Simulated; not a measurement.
[Co(tn)2]2+ (C6H20CoN4²⁺) was relaxed with PBE-D4 (def2-SVP) in these states: charge +2 doublet, charge +2 quartet. The geometries follow in no particular order.

A:

```
atom    x (Å)    y (Å)    z (Å)
 Co1   0.0287  -0.3772  -0.0344
  N2  -0.8475   0.5460   1.5693
  C3   0.1678   1.0346   2.5644
  C4   1.0806  -0.0794   3.0762
  C5   2.0889  -0.6490   2.0791
  N6   1.4393  -1.4520   0.9872
  H7  -1.4578   1.3377   1.3046
  H8  -1.4863  -0.1060   2.0576
  H9   0.7614   1.8346   2.0736
 H10  -0.3580   1.5088   3.4194
 H11   1.6602   0.3366   3.9262
 H12   0.4757  -0.8992   3.5273
 H13   2.8232  -1.2874   2.6135
 H14   2.6684   0.1660   1.5966
 H15   1.0095  -2.2906   1.4166
 H16   2.1797  -1.8392   0.3777
 N17   0.7463   0.9231  -1.4435
 C18  -0.3420   1.4342  -2.3459
 C19  -1.1010   0.3124  -3.0542
 C20  -2.0045  -0.5586  -2.1822
 N21  -1.2322  -1.4430  -1.2438
 H22   1.2471   1.7323  -1.0390
 H23   1.4602   0.4602  -2.0332
 H24  -1.0319   2.0458  -1.7270
 H25   0.1002   2.1191  -3.0993
 H26  -1.7466   0.7876  -3.8217
 H27  -0.3966  -0.3230  -3.6386
 H28  -2.6518  -1.1888  -2.8273
 H29  -2.6835   0.0699  -1.5683
 H30  -0.6959  -2.1235  -1.8109
 H31  -1.9017  -2.0321  -0.7199
```

B:

```
atom   x (Å)   y (Å)   z (Å)
 Co1  -0.008   0.006  -0.003
  N2   0.903   1.283   1.209
  C3   1.217   2.593   0.542
  C4   2.253   2.429  -0.563
  C5   1.838   1.499  -1.696
  N6   1.569   0.106  -1.200
  H7   0.358   1.489   2.063
  H8   1.789   0.896   1.584
  H9   0.264   3.000   0.143
 H10   1.583   3.314   1.302
 H11   2.463   3.429  -0.994
 H12   3.223   2.093  -0.130
 H13   2.630   1.468  -2.472
 H14   0.912   1.860  -2.193
 H15   2.429  -0.238  -0.735
 H16   1.488  -0.510  -2.026
 N17  -1.579  -0.106   1.202
 C18  -1.826  -1.504   1.697
 C19  -2.241  -2.438   0.567
 C20  -1.214  -2.588  -0.548
 N21  -0.919  -1.273  -1.213
 H22  -1.501   0.511   2.027
 H23  -2.446   0.227   0.742
 H24  -0.892  -1.854   2.186
 H25  -2.612  -1.483   2.481
 H26  -2.434  -3.441   0.999
 H27  -3.219  -2.114   0.144
 H28  -1.580  -3.310  -1.307
 H29  -0.253  -2.987  -0.159
 H30  -1.812  -0.891  -1.576
 H31  -0.382  -1.468  -2.074
```

**Question.** Judge from the bond lengths which geometry belongs to which state (an estimate).

**Answer.** A is the charge +2 quartet (Co1–N2 2.047 Å, Co1–N17 2.047 Å, Co1–N21 2.047 Å); B is the charge +2 doublet (Co1–N2 1.982 Å, Co1–N17 1.983 Å, Co1–N21 1.982 Å).

Timing: of two timed runs behind this (PBE-D4/def2-SVP relaxation; inputs of 31 atoms), the shorter took 33 s of wall time and the longer 2.7 min, on one NVIDIA H100 GPU, with 2 threads of AMD EPYC 7R13. Launch command: `dft run in.yaml --threads 2 --pin off --events-out ev --progress --plain --max-ram 32768MiB --backend cuda --devices 0, --max-vram 18GiB`. The hosts and some GPUs were shared with other jobs. The program was a development build.
